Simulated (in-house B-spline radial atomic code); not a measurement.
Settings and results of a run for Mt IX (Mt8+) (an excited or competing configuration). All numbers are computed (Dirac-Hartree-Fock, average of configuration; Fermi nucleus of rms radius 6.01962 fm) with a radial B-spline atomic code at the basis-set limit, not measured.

Command:
```bash
python run_scf.py task.json out
```
Settings (nuclear radius in fm, mass in u):
```
Z                109
configuration    [Rn] 5f13 6d1 8p1
hamiltonian      dirac
method           hf
spin_polarised   False
nucleus          fermi
rms_radius       6.01962
atomic_mass      277.15353
speed_of_light   137.035999084
```

Output (hartree, bohr):
```
 radial grid: 70 intervals, B-splines of order 8, outer radius 34.9425 bohr

 iter        energy (Eh)    residual
    1      -43866.711546    3.61e+00
    2      -43897.561821    7.89e-01
    3      -43906.792851    2.26e-01
    4      -43907.361300    7.33e-02
    5      -43907.416309    1.99e-02
    6      -43907.422062    7.21e-03
    7      -43907.422915    2.94e-04
    8      -43907.422916    1.14e-04
    9      -43907.422916    2.02e-06
   10      -43907.422916    1.43e-07

 total energy                    -43907.42292
 kinetic                           60778.0438
 electron-nucleus                -119397.5370
 electron-electron                 14712.0703

 first-order corrections (not in the total)
   Gaunt                            79.6440
   retardation                      -8.1312
   frequency dependence             -2.2587
   self-energy                      74.9615
   Uehling                         -25.3427
   Wichmann-Kroll                    1.5757
   recoil                            0.0435

 orbital      occ     eigenvalue          <r>       <r^2>       <1/r>       r_max    small
 1s1/2      2.000     -6575.7206    0.0103422 0.000155095     173.577    0.005679  1.92e-01
 2s1/2      2.000     -1330.3155    0.0424394  0.00221302     46.0082      0.0365  4.70e-02
 2p1/2      2.000     -1291.7283    0.0332531   0.0014468     46.3715      0.0243  4.75e-02
 2p3/2      4.000      -949.8779    0.0460697  0.00259393     27.8141     0.03573  3.66e-02
 3s1/2      2.000      -360.8180      0.11201   0.0145477     16.2363      0.1046  1.65e-02
 3p1/2      2.000      -342.6424     0.103939   0.0127835     16.2263     0.09555  1.65e-02
 3p3/2      4.000      -259.9108     0.126703   0.0187307      11.306      0.1177  1.33e-02
 3d3/2      4.000      -232.0512     0.108308   0.0137881     11.1843     0.08929  1.32e-02
 3d5/2      6.000      -217.5097     0.114601   0.0153095     10.4064     0.09482  1.25e-02
 4s1/2      2.000      -106.6359     0.240655    0.065595     6.90871      0.2319  6.34e-03
 4p1/2      2.000       -97.8770     0.236595   0.0639561     6.82009      0.2265  6.26e-03
 4p3/2      4.000       -74.3453     0.277634   0.0876794     5.18194      0.2667  5.09e-03
 4d3/2      4.000       -60.7586      0.26966   0.0838001     5.00445       0.253  4.84e-03
 4d5/2      6.000       -56.8272     0.280932    0.090721     4.72739      0.2637  4.58e-03
 5s1/2      2.000       -30.9595     0.481865    0.259741     3.14801      0.4652  2.30e-03
 5p1/2      2.000       -27.0558     0.491742     0.27173     3.04125      0.4709  2.19e-03
 5p3/2      4.000       -20.5262     0.572264    0.367433     2.42443      0.5465  1.74e-03
 4f5/2      6.000       -38.9987     0.261034   0.0787052     4.49674      0.2168  4.20e-03
 4f7/2      8.000       -37.8698     0.266305   0.0817618     4.39374      0.2214  4.10e-03
 5d3/2      4.000       -14.7540     0.610346    0.421959     2.21449      0.5683  1.50e-03
 5d5/2      6.000       -13.7871     0.635388    0.456899     2.10325      0.5907  1.40e-03
 6s1/2      2.000        -9.1350     0.984605     1.07821     1.41566      0.9312  6.90e-04
 6p1/2      2.000        -7.6294      1.04137     1.20907     1.32713      0.9769  6.24e-04
 6p3/2      4.000        -6.1177       1.2236     1.66332     1.07326       1.147  4.59e-04
 5f5/2      5.571        -6.9721     0.742606    0.638063     1.74088      0.6439  1.01e-03
 5f7/2      7.429        -6.7786     0.758805    0.666058     1.69858      0.6566  9.69e-04
 6d3/2      0.400        -4.3754      1.44026     2.31309    0.896903       1.326  3.33e-04
 6d5/2      0.600        -4.2338      1.49569     2.49025    0.856842       1.381  3.08e-04
 8p1/2      0.333        -1.8741      3.57487     14.1396    0.371165       3.677  8.56e-05
 8p3/2      0.667        -1.7118      3.91678     16.9726    0.334287       4.066  7.42e-05
```

Time taken, with all properties: 1.9 s on 1 thread of Arm Neoverse V1, on a shared host.

For the Dirac Hamiltonian the kinetic term is c α·p + (β - 1)c².
